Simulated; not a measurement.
Reactions of `C[O][InH][NH2]`.

Calculated with an electronic-structure code (gas phase, PBE0-D4/def2-TZVP geometries, no zero-point term in ΔE). CCSD(T)/CBS adds triple-zeta CCSD(T) − MP2 to the extrapolated MP2 energy (def2 sets, frozen cores). This one scheme is used for every species, atoms too. For atomizations the MP2-based limit and the directly extrapolated one differ by several kJ/mol either way, and by 10 to 25 for some Ge, Se and Sn compounds, so smaller differences from it don't rank the levels. DFT in def2-TZVPP. B3LYP here is the variant with VWN-RPA as its local correlation; programs differ in this. No spin–orbit coupling; open shells (•) take unrestricted orbitals. Spin–orbit coupling would lower the free atoms: a little for C, O; strongly for In. Elements past krypton have def2 core potentials. For In outer-core shells are correlated without core-valence functions, so the limit isn't a true one: a few kJ/mol of doubt a bond, and 10 to 20 or more in all where bonds break to atoms. One conformer a species, not always the lowest.

```json
{"reaction": "`C[O][InH][NH2]` + `NCC(N)N` → `N[CH2][InH][NH2]` + `COC(N)N`", "B3LYP-D4 (kJ/mol)": "65", "PBE-D4 (kJ/mol)": "59", "ωB97X-V (kJ/mol)": "70", "PBE0-D4 (kJ/mol)": "63", "CCSD(T)/CBS(def2) (kJ/mol)": "76"}
{"reaction": "`C[O][InH][NH2]` + `CBBN` → `CB[BH][InH][NH2]` + `CON`", "B3LYP-D4 (kJ/mol)": "346", "PBE-D4 (kJ/mol)": "328", "ωB97X-V (kJ/mol)": "348", "PBE0-D4 (kJ/mol)": "338", "CCSD(T)/CBS(def2) (kJ/mol)": "358"}
{"reaction": "`C[O][InH][NH2]` → `NC[O][InH2]`", "B3LYP-D4 (kJ/mol)": "43", "PBE-D4 (kJ/mol)": "38", "ωB97X-V (kJ/mol)": "42", "PBE0-D4 (kJ/mol)": "39", "CCSD(T)/CBS(def2) (kJ/mol)": "54"}
{"reaction": "`C[O][InH][NH2]` + `C=N/C(O)=N\\C` → `C[O][In]([CH3])[NH2]` + `C=NC(=N)O`", "B3LYP-D4 (kJ/mol)": "-50", "PBE-D4 (kJ/mol)": "-50", "ωB97X-V (kJ/mol)": "-51", "PBE0-D4 (kJ/mol)": "-51", "CCSD(T)/CBS(def2) (kJ/mol)": "-61"}
{"reaction": "`C[O][InH][NH2]` + `C[SiH](O)[SiH3]` → `CO[SiH](C)[SiH3]` + `[NH2][InH][OH]`", "B3LYP-D4 (kJ/mol)": "-9", "PBE-D4 (kJ/mol)": "-8", "ωB97X-V (kJ/mol)": "-9", "PBE0-D4 (kJ/mol)": "-8", "CCSD(T)/CBS(def2) (kJ/mol)": "-8"}
{"reaction": "`C[O][InH][NH2]` + NH₃ → `[NH2][InH][NH2]` + CH₃OH", "B3LYP-D4 (kJ/mol)": "23", "PBE-D4 (kJ/mol)": "23", "ωB97X-V (kJ/mol)": "20", "PBE0-D4 (kJ/mol)": "18", "CCSD(T)/CBS(def2) (kJ/mol)": "20"}
{"reaction": "`C[O][InH][NH2]` → C• + 6 H• + In• + N• + O•", "B3LYP-D4 (kJ/mol)": "3208", "PBE-D4 (kJ/mol)": "3272", "ωB97X-V (kJ/mol)": "3236", "PBE0-D4 (kJ/mol)": "3194", "CCSD(T)/CBS(def2) (kJ/mol)": "3237"}
{"reaction": "`C[O][InH][NH2]` → `[NH2][InH2]` + `C=O`", "B3LYP-D4 (kJ/mol)": "123", "PBE-D4 (kJ/mol)": "129", "ωB97X-V (kJ/mol)": "132", "PBE0-D4 (kJ/mol)": "136", "CCSD(T)/CBS(def2) (kJ/mol)": "138"}
{"reaction": "2 `C[O][InH][NH2]` → `C[O][In]([NH2])[NH2]` + `C[O][InH2]`", "B3LYP-D4 (kJ/mol)": "13", "PBE-D4 (kJ/mol)": "12", "ωB97X-V (kJ/mol)": "14", "PBE0-D4 (kJ/mol)": "13", "CCSD(T)/CBS(def2) (kJ/mol)": "14"}
{"reaction": "`C[O][InH][NH2]` + `CC(C)O[SiH]` → `C[O][InH2]` + `CC(C)O[Si]N`", "B3LYP-D4 (kJ/mol)": "-115", "PBE-D4 (kJ/mol)": "-114", "ωB97X-V (kJ/mol)": "-114", "PBE0-D4 (kJ/mol)": "-117", "CCSD(T)/CBS(def2) (kJ/mol)": "-105"}
```

Largest T1 diagnostic: 0.017, for `C[O][InH2]`.

Wall times of runs on species here (4 to 15 atoms): PBE-D4/def2-TZVPP single point (23 runs), 0.4 to 5.5 s each on 2 to 4 threads, plus one NVIDIA H100 GPU for 2 of the runs; PBE0-D4/def2-TZVPP single point (23 runs), 0.35 to 7 s each on 2 to 4 threads, plus one NVIDIA H100 GPU for 2 of the runs; B3LYP-D4/def2-TZVPP single point (23 runs), 0.5 to 29 s each on 2 to 4 threads, plus one NVIDIA H100 GPU for 2 of the runs; PBE0-D4/def2-TZVP relaxation (23 runs), 2.4 to 84 s each on 2 to 4 threads, plus one NVIDIA H100 GPU for 2 of the runs; PBE0-D4/def2-TZVP vibrational analysis (18 runs), 4 s to 6.3 min each on 2 to 4 threads, plus one NVIDIA H100 GPU for one of the runs; CCSD(T)/def2-TZVPP single point (23 runs), 1 s to 30 min each on 2 to 4 threads, plus one NVIDIA H100 GPU for 4 of the runs. They ran on various AMD EPYC, Arm Neoverse and Intel Xeon processors (where recorded). Some hosts and some GPUs were shared, and the program was a development build.
